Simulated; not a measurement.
Input:

Input:
```yaml
crystal:
  periodic: [false, false, false]
  atoms:
    - {symbol: Ca, position_ang: [0.00000000, 0.00000000, 0.00000000]}
    - {symbol: Cl, position_ang: [0.00000000, 0.00000000, 2.46962058]}
    - {symbol: Cl, position_ang: [-0.00000000, -0.00000000, -2.46962058]}
basis:
  gaussian:
    orbitals: def2-TZVP
hamiltonian:
  xc: {name: wB97X-V}
relax: {f_tol: 0.003, max_steps: 100}
```

### Question
Which total energy does the run end on?

### Answer
-1597.96542 Eh (wB97X-V/def2-TZVP). The basis has 110 functions. The run takes roughly 30 core-seconds.
